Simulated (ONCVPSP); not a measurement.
# Pseudopotential generation for Tc (Z = 43): ONCV, PBE, scalar-relativistic.

- Element: technetium
- Generator: ONCVPSP 4.0.1
- Type: optimised norm-conserving Vanderbilt (ONCV)
- Functional: PBE
- Relativity: scalar-relativistic
- Frozen core: [Kr]
- Valence charge: 7
- Reference configuration: 4d5 5s1 (charge +1)
- Partial waves: 5s: rc 2.00 bohr, ncon 4, nbas 9, qcut 3 1/bohr, 2 projectors, debl 1.7 Ha; p scattering state at 0.04 Ha: rc 2.10 bohr, ncon 4, nbas 8, qcut 3.6 1/bohr, 1 projector; 4d: rc 2.10 bohr, ncon 3, nbas 8, qcut 8.8 1/bohr, 2 projectors, debl 3.1 Ha
- Local potential: polynomial inside 1.50 bohr (lpopt 3, dvloc0 0 Ha)
- Core correction: polynomial model core, fcfact 0.5

(1) Is a potential produced?

Answers

(1) No. ONCVPSP 4.0.1 stopped with "optimize: ERROR ps0norm > uunorm, code will stop": the continuity conditions at rc already need more norm inside rc than the all-electron wave has, so norm conservation cannot be met. It happened in the s channel.

Cost: the ONCVPSP run behind this lasted 0.31 s of wall time on one thread (processor not recorded).
